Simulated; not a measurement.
All-electron atom: Ra3+ in [Hg] 6p5. Calculated with a radial shooting solver on a logarithmic mesh with Libxc functionals: non-relativistic Kohn-Sham, r2SCAN, spin-polarised, spherical densities, point nucleus; open shells are filled with parallel spins first (spin-orbit coupling, left out, can overturn this in heavy ions); meta-GGA in the generalised Kohn-Sham scheme; relativity is left out, which matters for an element this heavy.

Unscreened Slater integrals over Kohn-Sham orbitals (eV). They are taken over the spin-up orbitals.

| integral | value |
|---|---|
| F0(6p,6p) | 11.942 |
| F2(6p,6p) | 6.6128 |
| F0(6p,6s) | 12.522 |
| G1(6p,6s) | 8.6433 |
| F0(6p,5d) | 14.558 |
| F2(6p,5d) | 4.6952 |
| G1(6p,5d) | 1.3192 |
| G3(6p,5d) | 1.2878 |
| F0(6s,6s) | 13.235 |
| F0(6s,5d) | 15.883 |
| G2(6s,5d) | 1.9045 |
| F0(5d,5d) | 24.886 |
| F2(5d,5d) | 13.229 |
| F4(5d,5d) | 8.9898 |

Derived for the open shells (J is the average intra-shell exchange parameter used in DFT+U). 6p: J = F2/5 = 1.323 eV.

Run time: the calculation behind this took 0.15 s of wall time on one thread (processor not recorded).
